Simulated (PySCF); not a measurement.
Related systems: non-ionic photoacid generator

All values: TDA PBE0/6-31G*, gas phase, PySCF SCF with an in-house response code, fitting set def2-universal-JFIT up to Ne and JKFIT beyond, grid level 1 (kernel 0), vertical, one conformer each, geometries GFN2-xTB; core orbitals frozen in the response, virtual orbitals above 1.5 Eh left out. The lowest 6 singlets were sought, and the brightest is taken among them. The runs took 0.9 to 7 CPU minutes each on shared server CPUs.

Some members have dark charge-transfer states, which this functional places too low. The basis has no diffuse functions, so the polarisability comes out too low.

```tsv
system	formula	HOMO-LUMO gap / eV	S1 / eV	polarisability / bohr³	LUMO / eV	T1 (TDA) / eV
Cc1ccc(S(=O)(=O)C(C)(C)C(=O)c2ccccc2)cc1	C17H18O3S	5.83	3.98	192	-1.27	3.36
CC(C)(C(=O)c1ccccc1)S(=O)(=O)c1ccccc1	C16H16O3S	5.85	3.98	178	-1.32	3.36
CC(C)(C(=O)c1ccccc1)S(=O)(=O)c1c(F)c(F)c(F)c(F)c1F	C16H11F5O3S	5.81	3.99	180	-1.60	3.39
CC(C)(C(=O)c1ccccc1)S(=O)(=O)C(F)(F)C(F)(F)C(F)(F)C(F)(F)F	C14H11F9O3S	5.73	3.96	163	-1.77	3.32
CC(C)(C(=O)c1ccccc1)S(=O)(=O)C1CCCCC1	C16H22O3S	5.77	3.95	182	-1.48	3.32
CCCCS(=O)(=O)C(C)(C)C(=O)c1ccccc1	C14H20O3S	5.84	4.00	165	-1.40	3.38
CC(C)(C(=O)c1ccccc1)S(=O)(=O)C(F)(F)F	C11H11F3O3S	5.82	4.00	131	-1.69	3.37
CC(C)(C(=O)c1ccccc1)S(C)(=O)=O	C11H14O3S	5.85	4.03	130	-1.44	3.40
```

Hardware for the timed run behind this: one thread of Arm Neoverse N1. The host was shared with other jobs.
